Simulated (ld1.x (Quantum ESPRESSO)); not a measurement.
LDA (PZ) RRKJ dataset for americium (Am), scalar-relativistic all-electron reference.

ld1.x (Quantum ESPRESSO) 7.5 input, shortened:

```
&input
   title='Am', zed=95., rel=1, dft='PZ', iswitch=3,
   config='[Rn] 5f7 6d0 7s2 7p0'
 /
 &inputp
   pseudotype=2, tm=.false., rho0=0.005, lloc=2,
   nlcc=.false.
 /
4
6S  1  0   2.00   0.00  2.15  2.15  0.0
6P  2  1   6.00   0.00  3.05  3.05  0.0
5F  4  3   7.00   0.00  1.20  1.20  0.0
6D  3  2   0.00   0.00  3.90  3.90  0.0
 &test
   configts(1)='5f7 6s2 6p6 6d0 7s2 7p0'
 /
```

Occupied shells without a wave of their own: 7s. They enter only through the test configuration that unscreens the potential.

Q: Estimate the cutoffs (Ry, on a coarse ladder) from which the occupation-weighted sum of valence levels, in a spherical-Bessel basis at the reference potential, stays within 10 and 1 mRy of its value at 400 Ry.

A: 120 Ry and 140 Ry.

Q: Does the potential have ghost states?

A: No extra level below or beside the all-electron valence levels (s, p, f, d tested).

Q: Which valence shell sets the plane-wave cutoff?

A: 5f: its level needs 120 Ry to come within 1 mRy, against 30 Ry for 6s.

No test is counted, since the test run did not reproduce the reference configuration.

Run time: the run behind this took 7.7 s (wall time) on one thread (processor not recorded).
